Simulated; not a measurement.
Nudged elastic band run: CH$_{8}$AlBO$_{2}$Si$_{2}$

The input (input.yaml):

```yaml
crystal:
  periodic: [false, false, false]
  atoms:
    - { symbol: O, position_ang: [0.629525, -1.548588, 2.62317] }
    - { symbol: Al, position_ang: [0.636042, 0.151716, 2.535902] }
    - { symbol: O, position_ang: [0.929062, 0.953459, 1.071894] }
    - { symbol: Si, position_ang: [1.312822, 0.14206, -0.357056] }
    - { symbol: B, position_ang: [0.755547, 0.614292, -2.102371] }
    - { symbol: C, position_ang: [-0.165407, -0.397883, -1.391857] }
    - { symbol: Si, position_ang: [-1.748007, 0.397198, -0.759681] }
    - { symbol: H, position_ang: [0.81093, -1.902015, 1.680527] }
    - { symbol: H, position_ang: [0.385175, 0.95425, 3.764935] }
    - { symbol: H, position_ang: [2.406761, -0.807373, -0.221536] }
    - { symbol: H, position_ang: [0.977409, 0.938364, -3.204069] }
    - { symbol: H, position_ang: [-0.408256, -1.362006, -1.857026] }
    - { symbol: H, position_ang: [-2.823136, 0.169721, -1.697734] }
    - { symbol: H, position_ang: [-1.593506, 1.821131, -0.571138] }
    - { symbol: H, position_ang: [-2.126761, -0.175225, 0.515441] }
basis:
  gaussian: { orbitals: STO-3G }
hamiltonian:
  xc: b3lyp
neb:
  order_check: false
  images: 7
  f_tol: 0.05
  max_iterations: 37
  final_atoms:
    - { symbol: O, position_ang: [0.9354442, 0.86774184, 2.90258313] }
    - { symbol: Al, position_ang: [1.75007978, -0.92357153, 2.76387072] }
    - { symbol: O, position_ang: [0.72194159, -0.58579341, 1.21556704] }
    - { symbol: Si, position_ang: [1.17141144, -0.61917267, -0.41855815] }
    - { symbol: B, position_ang: [0.83765285, 0.66862124, -1.76519292] }
    - { symbol: C, position_ang: [-0.24709835, -0.4240354, -1.64042776] }
    - { symbol: Si, position_ang: [-1.84200261, 0.12466213, -0.82091122] }
    - { symbol: H, position_ang: [0.56019674, 0.47979383, 1.86909119] }
    - { symbol: H, position_ang: [0.10911177, 0.81438925, 3.50529296] }
    - { symbol: H, position_ang: [2.13595949, -1.67113231, -0.68273153] }
    - { symbol: H, position_ang: [1.18817789, 1.42735331, -2.58378511] }
    - { symbol: H, position_ang: [-0.50192605, -1.02866592, -2.52133425] }
    - { symbol: H, position_ang: [-2.71981675, 0.75112391, -1.78420575] }
    - { symbol: H, position_ang: [-1.58434106, 1.07429835, 0.23708748] }
    - { symbol: H, position_ang: [-2.53659092, -1.0065116, -0.24694481] }
  initial_path:
    images:
      - { positions_ang: [[0.629525, -1.548588, 2.62317], [0.636042, 0.151716, 2.535902], [0.929062, 0.953459, 1.071894], [1.312822, 0.14206, -0.357056], [0.755547, 0.614292, -2.102371], [-0.165407, -0.397883, -1.391857], [-1.748007, 0.397198, -0.759681], [0.81093, -1.902015, 1.680527], [0.385175, 0.95425, 3.764935], [2.406761, -0.807373, -0.221536], [0.977409, 0.938364, -3.204069], [-0.408256, -1.362006, -1.857026], [-2.823136, 0.169721, -1.697734], [-1.593506, 1.821131, -0.571138], [-2.126761, -0.175225, 0.515441]] }
      - { positions_ang: [[0.3947925, -1.28161643, 2.72325607], [0.78240755, 0.15911043, 2.48129215], [0.9944107, 0.99217472, 0.98421947], [1.34720009, 0.07900494, -0.38803601], [0.73918186, 0.62827191, -2.13816103], [-0.14199175, -0.40851752, -1.40624239], [-1.72258777, 0.33337022, -0.74167294], [0.50058266, -1.75523788, 1.9107446], [0.49306039, 0.68662618, 3.69467072], [2.48764887, -0.75965542, -0.3521657], [0.92478076, 1.06387912, -3.17909934], [-0.32163404, -1.37881552, -1.88120974], [-2.80793057, 0.1822851, -1.70727157], [-1.5757025, 1.74068682, -0.45189574], [-2.11601876, -0.33246567, 0.48097246]] }
      - { positions_ang: [[0.16006, -1.01464485, 2.82334215], [0.92877311, 0.16650486, 2.42668229], [1.05975941, 1.03089044, 0.89654495], [1.38157817, 0.01594988, -0.41901603], [0.72281672, 0.64225181, -2.17395105], [-0.1185765, -0.41915204, -1.42062779], [-1.69716853, 0.26954244, -0.72366489], [0.19023532, -1.60846075, 2.1409622], [0.60094579, 0.41900236, 3.62440644], [2.56853674, -0.71193784, -0.48279541], [0.87215251, 1.18939423, -3.15412969], [-0.23501207, -1.39562503, -1.90539348], [-2.79272514, 0.1948492, -1.71680914], [-1.557899, 1.66024264, -0.33265348], [-2.10527652, -0.48970634, 0.44650392]] }
      - { positions_ang: [[-0.0746725, -0.74767328, 2.92342822], [1.07513866, 0.17389929, 2.37207244], [1.12510811, 1.06960616, 0.80887042], [1.41595626, -0.04710518, -0.44999604], [0.70645159, 0.65623172, -2.20974108], [-0.09516125, -0.42978657, -1.43501318], [-1.6717493, 0.20571466, -0.70565683], [-0.12011202, -1.46168363, 2.3711798], [0.70883118, 0.15137854, 3.55414217], [2.6494246, -0.66422026, -0.61342511], [0.81952427, 1.31490935, -3.12916003], [-0.14839011, -1.41243455, -1.92957722], [-2.77751971, 0.20741329, -1.72634671], [-1.54009549, 1.57979846, -0.21341122], [-2.09453428, -0.64694701, 0.41203538]] }
      - { positions_ang: [[-0.309405, -0.4807017, 3.02351429], [1.22150421, 0.18129372, 2.31746259], [1.19045681, 1.10832188, 0.72119589], [1.45033435, -0.11016024, -0.48097606], [0.69008645, 0.67021163, -2.2455311], [-0.071746, -0.44042109, -1.44939858], [-1.64633007, 0.14188688, -0.68764877], [-0.43045937, -1.3149065, 2.60139739], [0.81671658, -0.11624528, 3.48387789], [2.73031247, -0.61650269, -0.74405481], [0.76689603, 1.44042447, -3.10419038], [-0.06176815, -1.42924407, -1.95376095], [-2.76231428, 0.21997739, -1.73588428], [-1.52229199, 1.49935427, -0.09416896], [-2.08379204, -0.80418767, 0.37756684]] }
      - { positions_ang: [[0.0018073, -0.14359082, 2.9932815], [1.3536481, -0.09492259, 2.42906462], [1.07332801, 0.68479306, 0.84478868], [1.38060362, -0.23741335, -0.46537158], [0.72697805, 0.66981403, -2.12544656], [-0.11558408, -0.43632467, -1.49715587], [-1.6952482, 0.13758069, -0.72096439], [-0.18279534, -0.86623142, 2.41832084], [0.63981537, 0.11641335, 3.48923166], [2.58172423, -0.88016009, -0.72872399], [0.87221649, 1.43715668, -2.97408906], [-0.17180763, -1.32909953, -2.09565428], [-2.7516899, 0.35276402, -1.74796465], [-1.53780426, 1.39309029, -0.01135485], [-2.19699176, -0.85476865, 0.22143893]] }
      - { positions_ang: [[0.3130196, 0.19352007, 2.96304871], [1.485792, -0.37113891, 2.54066665], [0.9561992, 0.26126423, 0.96838146], [1.31087289, -0.36466645, -0.4497671], [0.76386965, 0.66941643, -2.00536201], [-0.15942217, -0.43222824, -1.54491317], [-1.74416634, 0.1332745, -0.75428], [0.06486869, -0.41755634, 2.23524429], [0.46291417, 0.34907198, 3.49458542], [2.43313598, -1.1438175, -0.71339317], [0.97753696, 1.43388889, -2.84398774], [-0.2818471, -1.228955, -2.2375476], [-2.74106551, 0.48555065, -1.76004501], [-1.55331653, 1.28682631, 0.07145926], [-2.31019148, -0.90534964, 0.06531101]] }
      - { positions_ang: [[0.6242319, 0.53063095, 2.93281592], [1.61793589, -0.64735522, 2.65226868], [0.8390704, -0.16226459, 1.09197425], [1.24114217, -0.49191956, -0.43416263], [0.80076125, 0.66901884, -1.88527747], [-0.20326026, -0.42813182, -1.59267046], [-1.79308447, 0.12896832, -0.78759561], [0.31253271, 0.03111874, 2.05216774], [0.28601297, 0.58173062, 3.49993919], [2.28454774, -1.40747491, -0.69806235], [1.08285742, 1.4306211, -2.71388643], [-0.39188658, -1.12881046, -2.37944093], [-2.73044113, 0.61833728, -1.77212538], [-1.56882879, 1.18056233, 0.15427337], [-2.4233912, -0.95593062, -0.0908169]] }
      - { positions_ang: [[0.9354442, 0.86774184, 2.90258313], [1.75007978, -0.92357153, 2.76387072], [0.72194159, -0.58579341, 1.21556704], [1.17141144, -0.61917267, -0.41855815], [0.83765285, 0.66862124, -1.76519292], [-0.24709835, -0.4240354, -1.64042776], [-1.84200261, 0.12466213, -0.82091122], [0.56019674, 0.47979383, 1.86909119], [0.10911177, 0.81438925, 3.50529296], [2.13595949, -1.67113231, -0.68273153], [1.18817789, 1.42735331, -2.58378511], [-0.50192605, -1.02866592, -2.52133425], [-2.71981675, 0.75112391, -1.78420575], [-1.58434106, 1.07429835, 0.23708748], [-2.53659092, -1.0065116, -0.24694481]] }
```

Run as:

```bash
$ dft run input.yaml --threads 1 --pin off --max-ram 2048MiB --backend cpu --events-out ev --progress --plain --runs-dir out
```

Output, in part (warnings, iteration lines):

```
NEB end point (image 0): max|allowed force component| = 1.757e-2 eV/Å (the criterion of neb.relax_end_points is 1.000e-2)
WARN: NEB end point (image 8): max|allowed force component| = 8.806e-2 eV/Å (the criterion of neb.relax_end_points is 1.000e-2). That is over neb.f_tol: it is no minimum, so the barrier can be far off. Relax it first
NEB iter   1: max|band force component| = 1.054e2 eV/Å  barrier→ = 26.8742 eV  barrier← = 24.8869 eV  Δτ_max = 0.1990 Å  (230 SCF iters)
NEB iter   2: max|band force component| = 1.610e1 eV/Å  barrier→ = 9.6832 eV  barrier← = 7.6960 eV  Δτ_max = 0.2000 Å  (221 SCF iters)
NEB iter   3: max|band force component| = 1.065e1 eV/Å  barrier→ = 6.2688 eV  barrier← = 4.2815 eV  Δτ_max = 0.2000 Å  (216 SCF iters)
NEB iter   4: max|band force component| = 5.412e0 eV/Å  barrier→ = 4.2934 eV  barrier← = 2.3062 eV  Δτ_max = 0.1960 Å  (203 SCF iters)
NEB iter   5: max|band force component| = 2.167e0 eV/Å  barrier→ = 3.9461 eV  barrier← = 1.9588 eV  Δτ_max = 0.2000 Å  (198 SCF iters)
NEB iter   6: max|band force component| = 1.254e0 eV/Å  barrier→ = 3.9038 eV  barrier← = 1.9166 eV  Δτ_max = 0.2000 Å  (208 SCF iters)
NEB iter   7: max|band force component| = 3.079e0 eV/Å  barrier→ = 3.5602 eV  barrier← = 1.5730 eV  Δτ_max = 0.1020 Å  (202 SCF iters)
NEB iter   8: max|band force component| = 1.657e0 eV/Å  barrier→ = 3.2489 eV  barrier← = 1.2616 eV  Δτ_max = 0.1018 Å  (190 SCF iters)
NEB iter   9: max|band force component| = 5.302e-1 eV/Å  barrier→ = 2.8502 eV  barrier← = 0.8629 eV  Δτ_max = 0.2000 Å  (195 SCF iters)
NEB iter  10: max|band force component| = 7.555e-1 eV/Å  barrier→ = 2.7175 eV  barrier← = 0.7302 eV  Δτ_max = 0.1006 Å  (200 SCF iters)
NEB iter  11: max|band force component| = 6.256e-1 eV/Å  barrier→ = 2.6734 eV  barrier← = 0.6862 eV  Δτ_max = 0.1006 Å  (195 SCF iters)
NEB iter  12: max|band force component| = 6.889e-1 eV/Å  barrier→ = 2.6349 eV  barrier← = 0.6476 eV  Δτ_max = 0.1004 Å  (194 SCF iters)
NEB iter  13: max|band force component| = 6.113e-1 eV/Å  barrier→ = 2.6180 eV  barrier← = 0.6308 eV  Δτ_max = 0.2000 Å  (190 SCF iters)
NEB iter  14: max|band force component| = 4.514e-1 eV/Å  barrier→ = 2.5592 eV  barrier← = 0.5719 eV  CI = image 5  Δτ_max = 0.1988 Å  (191 SCF iters)
NEB iter  15: max|band force component| = 1.841e0 eV/Å  barrier→ = 2.7172 eV  barrier← = 0.7300 eV  CI = image 5  Δτ_max = 0.1001 Å  (198 SCF iters)
NEB iter  16: max|band force component| = 1.647e0 eV/Å  barrier→ = 2.7256 eV  barrier← = 0.7383 eV  CI = image 5  Δτ_max = 0.1976 Å  (188 SCF iters)
NEB iter  17: max|band force component| = 1.273e0 eV/Å  barrier→ = 2.7547 eV  barrier← = 0.7674 eV  CI = image 5  Δτ_max = 0.2000 Å  (194 SCF iters)
NEB iter  18: max|band force component| = 9.717e-1 eV/Å  barrier→ = 2.7935 eV  barrier← = 0.8062 eV  CI = image 5  Δτ_max = 0.2000 Å  (200 SCF iters)
NEB iter  19: max|band force component| = 8.320e-1 eV/Å  barrier→ = 2.8406 eV  barrier← = 0.8534 eV  CI = image 5  Δτ_max = 0.2000 Å  (195 SCF iters)
NEB iter  20: max|band force component| = 7.814e-1 eV/Å  barrier→ = 2.8839 eV  barrier← = 0.8967 eV  CI = image 5  Δτ_max = 0.2000 Å  (198 SCF iters)
NEB iter  21: max|band force component| = 2.074e0 eV/Å  barrier→ = 3.0021 eV  barrier← = 1.0149 eV  CI = image 5  Δτ_max = 0.0996 Å  (193 SCF iters)
NEB iter  22: max|band force component| = 1.828e0 eV/Å  barrier→ = 3.0045 eV  barrier← = 1.0173 eV  CI = image 5  Δτ_max = 0.1973 Å  (182 SCF iters)
NEB iter  23: max|band force component| = 1.283e0 eV/Å  barrier→ = 2.9943 eV  barrier← = 1.0071 eV  CI = image 5  Δτ_max = 0.1975 Å  (197 SCF iters)
NEB iter  24: max|band force component| = 7.799e-1 eV/Å  barrier→ = 2.9873 eV  barrier← = 1.0000 eV  CI = image 5  Δτ_max = 0.2000 Å  (190 SCF iters)
NEB iter  25: max|band force component| = 3.684e-1 eV/Å  barrier→ = 2.9735 eV  barrier← = 0.9863 eV  CI = image 5  Δτ_max = 0.2000 Å  (191 SCF iters)
NEB iter  26: max|band force component| = 4.267e-1 eV/Å  barrier→ = 2.9858 eV  barrier← = 0.9986 eV  CI = image 5  Δτ_max = 0.2000 Å  (190 SCF iters)
NEB iter  27: max|band force component| = 1.392e0 eV/Å  barrier→ = 3.1244 eV  barrier← = 1.1371 eV  CI = image 5  Δτ_max = 0.1010 Å  (196 SCF iters)
NEB iter  28: max|band force component| = 1.380e0 eV/Å  barrier→ = 3.1524 eV  barrier← = 1.1652 eV  CI = image 5  Δτ_max = 0.2000 Å  (188 SCF iters)
NEB iter  29: max|band force component| = 1.160e0 eV/Å  barrier→ = 3.3905 eV  barrier← = 1.4033 eV  CI = image 5  Δτ_max = 0.1974 Å  (188 SCF iters)
NEB iter  30: max|band force component| = 1.345e0 eV/Å  barrier→ = 3.3737 eV  barrier← = 1.3865 eV  CI = image 5  Δτ_max = 0.2000 Å  (193 SCF iters)
NEB iter  31: max|band force component| = 1.718e0 eV/Å  barrier→ = 3.5739 eV  barrier← = 1.5867 eV  CI = image 5  Δτ_max = 0.1984 Å  (198 SCF iters)
NEB iter  32: max|band force component| = 2.059e0 eV/Å  barrier→ = 3.8565 eV  barrier← = 1.8692 eV  CI = image 5  Δτ_max = 0.1976 Å  (194 SCF iters)
NEB iter  33: max|band force component| = 1.863e0 eV/Å  barrier→ = 3.7974 eV  barrier← = 1.8102 eV  CI = image 5  Δτ_max = 0.2000 Å  (195 SCF iters)
NEB iter  34: max|band force component| = 2.038e0 eV/Å  barrier→ = 3.7750 eV  barrier← = 1.7878 eV  CI = image 5  Δτ_max = 0.2000 Å  (192 SCF iters)
NEB iter  35: max|band force component| = 1.807e0 eV/Å  barrier→ = 3.6409 eV  barrier← = 1.6537 eV  CI = image 5  Δτ_max = 0.1984 Å  (190 SCF iters)
NEB iter  36: max|band force component| = 1.473e0 eV/Å  barrier→ = 3.4505 eV  barrier← = 1.4632 eV  CI = image 5  Δτ_max = 0.1979 Å  (185 SCF iters)
NEB iter  37: max|band force component| = 1.199e0 eV/Å  barrier→ = 3.1532 eV  barrier← = 1.1660 eV  CI = image 5  Δτ_max = 0.1958 Å  (189 SCF iters)
Error: NEB band did not converge after 37 iterations: max|band force component| = 1.20e0 eV/Å (threshold 5.0e-2); raise `neb.max_iterations` in a new run, which can start from the last band evaluated (`neb.initial_path`, with `crystal.atoms` and `neb.final_atoms` set to its first and last images), …
```

The run ended unconverged. The band didn't meet its force threshold, so its energies are provisional: the largest band force was still 1.20 eV/Å, and over the last iterations the top moved between 3.15 and 3.64 eV. Neighbouring images lie up to 2.6 Å apart, so the band is torn or far too coarse. The end points aren't both relaxed to the band's threshold either. Inner images lie below an end point, which means an intermediate or an end that isn't the lowest structure nearby. The orbitals stay closed-shell, which can raise the energy where a bond breaks towards radicals; this wasn't checked here. Limits of this set-up: minimal basis.

Final band (atoms are numbered from 1 in the order of the input):

```json
{"image": "0", "path coordinate (Å)": "0.00", "energy (kcal/mol)": "0.0", "Al2–H9 (Å)": "1.49", "O1–H9 (Å)": "2.76"}
{"image": "1", "path coordinate (Å)": "2.55", "energy (kcal/mol)": "1.5", "Al2–H9 (Å)": "1.49", "O1–H9 (Å)": "2.75"}
{"image": "2", "path coordinate (Å)": "5.11", "energy (kcal/mol)": "-0.1", "Al2–H9 (Å)": "1.49", "O1–H9 (Å)": "2.79"}
{"image": "3", "path coordinate (Å)": "7.66", "energy (kcal/mol)": "-1.4", "Al2–H9 (Å)": "1.49", "O1–H9 (Å)": "2.78"}
{"image": "4", "path coordinate (Å)": "10.21", "energy (kcal/mol)": "-0.7", "Al2–H9 (Å)": "1.49", "O1–H9 (Å)": "2.74"}
{"image": "5", "path coordinate (Å)": "12.77", "energy (kcal/mol)": "72.7", "Al2–H9 (Å)": "2.06", "O1–H9 (Å)": "1.02"}
{"image": "6", "path coordinate (Å)": "14.50", "energy (kcal/mol)": "57.6", "Al2–H9 (Å)": "2.59", "O1–H9 (Å)": "1.02"}
{"image": "7", "path coordinate (Å)": "16.24", "energy (kcal/mol)": "46.8", "Al2–H9 (Å)": "2.51", "O1–H9 (Å)": "1.02"}
{"image": "8", "path coordinate (Å)": "17.97", "energy (kcal/mol)": "45.8", "Al2–H9 (Å)": "2.50", "O1–H9 (Å)": "1.02"}
```

Time of the run: 20 min on 1 thread of Arm Neoverse V2, on a shared host, peak memory 0.15 GiB.
